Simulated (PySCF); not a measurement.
The same groups moved round the core (silole methyl+methyl+methyl+methyl). All species are isolated molecules in the gas phase. Strings in code marks are SMILES. All members: neutral, multiplicity 1. Level: ωB97X-D3(BJ)/def2-TZVP // B3LYP-D3(BJ)/def2-SVP (PySCF), beside PBE-D3(BJ)/def2-TZVP // B3LYP-D3(BJ)/def2-SVP (PySCF) at the same geometries.  Orbital energies are measured against the vacuum level.

```json
[
 {"species": "`CC1=C[Si](C)(C)C=C1C`", "HOMO, PBE (eV)": "-5.20", "HOMO, ωB97X-D3(BJ) (eV)": "-8.47"},
 {"species": "`CC1=C[Si](C)(C)C(C)=C1`", "HOMO, PBE (eV)": "-5.12", "HOMO, ωB97X-D3(BJ) (eV)": "-8.37"},
 {"species": "`CC1=C(C)[Si](C)(C)C=C1`", "HOMO, PBE (eV)": "-5.09", "HOMO, ωB97X-D3(BJ) (eV)": "-8.32"},
 {"species": "`CC1=C[Si@@H](C)C(C)=C1C`", "HOMO, PBE (eV)": "-5.06", "HOMO, ωB97X-D3(BJ) (eV)": "-8.29"},
 {"species": "`CC1=CC=C(C)[Si]1(C)C`", "HOMO, PBE (eV)": "-4.99", "HOMO, ωB97X-D3(BJ) (eV)": "-8.20"},
 {"species": "`CC1=CC(C)=C(C)[Si@@H]1C`", "HOMO, PBE (eV)": "-4.97", "HOMO, ωB97X-D3(BJ) (eV)": "-8.18"},
 {"species": "`CC1=C(C)C(C)=C(C)[SiH2]1`", "HOMO, PBE (eV)": "-4.94", "HOMO, ωB97X-D3(BJ) (eV)": "withheld"}
]
```

### Question
Fit y = a + b·x, y being the HOMO at the first level, to the 6 complete rows by least squares, with x = the PBE value in eV. Give a, b and the rms residual, and predict the withheld value.

### Answer
Means of the 6 rows: x̄ = -5.0717, ȳ = -8.305 eV. Σ(x − x̄)² = 0.036283 and Σ(x − x̄)(y − ȳ) = 0.04605, so b = 1.269 and a = ȳ − b·x̄ = -1.869 eV. The rms residual is 0.004 eV. At x = -4.94 the line gives -8.14 eV, outside the range of the fitted rows. The run for `CC1=C(C)C(C)=C(C)[SiH2]1` gave -8.14 eV, so the line is off by 0.00 eV, within twice the rms residual.

Codes: PySCF.
